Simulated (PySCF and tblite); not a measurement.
Values are calculated unless marked as measured or tabulated.
2 E/Z isomers of C₈H₁₂, numbered alike:

```tsv
isomer	SMILES	descriptors
A	[CH2:1]=[CH:2]/[CH:3]=[C:4](\[CH3:5])[CH:6]1[CH2:7][CH2:8]1	3=4 E
B	[CH2:1]=[CH:2]/[CH:3]=[C:4](/[CH3:5])[CH:6]1[CH2:7][CH2:8]1	3=4 Z
```

Each isomer is a Boltzmann average at 298.15 K over at most 6 conformers: GFN2-xTB geometries, energies CAM-B3LYP/pcSseg-1 (IEF-PCM, cyclohexane) (D3(BJ) added where defined), GIAO shieldings CAM-B3LYP/pcSseg-1 (IEF-PCM, cyclohexane), GFN2-xTB thermal terms. Programs: PySCF with density fitting and tblite.

(1) What shifts does each isomer give (ppm; of two unlike H on one atom, a is the less shielded)?

(2) Which carbons tell the isomers apart best?

Shifts are unscaled: against experiment ¹³C can be off by 15 ppm or more and ¹H by 0.8 ppm. At least one structure keeps an imaginary mode at the tight-binding level. The search found a single conformer for at least one isomer; other rotamers may be missing.

Results:

(1) 
A: ¹H (against TMS): 6.83 (H2, 1H), 5.86 (H3, 1H), 5.33 (H1a, 1H), 5.28 (H1b, 1H), 2.08 (H5, 3H), 1.38 (H6, 1H), 0.67 (H7a/H8a, 2H), 0.44 (H7b/H8b, 2H). ¹³C (against TMS): 154.9 (C4), 145.1 (C2), 133.1 (C3), 123.5 (C1), 23.0 (C6), 20.6 (C5), 8.0 (C7/C8).

B: ¹H (against TMS): 7.29 (H2, 1H), 6.22 (H3, 1H), 5.33 (H1a, 1H), 5.30 (H1b, 1H), 1.91 (H5, 3H), 1.53 (H6, 1H), 0.72 (H7a/H8a, 2H), 0.38 (H7b/H8b, 2H). ¹³C (against TMS): 153.8 (C4), 146.2 (C2), 140.5 (C3), 123.3 (C1), 26.7 (C5), 16.0 (C6), 7.7 (C7/C8).

(2) C3: 133.1 in A, 140.5 in B; C6: 23.0 in A, 16.0 in B; C5: 20.6 in A, 26.7 in B ppm.

The calculation behind this (20 atoms in its input) took 3.9 min on one thread of Intel Xeon Platinum 8488C, with a peak memory of 1.2 GiB. The host was shared with other jobs.
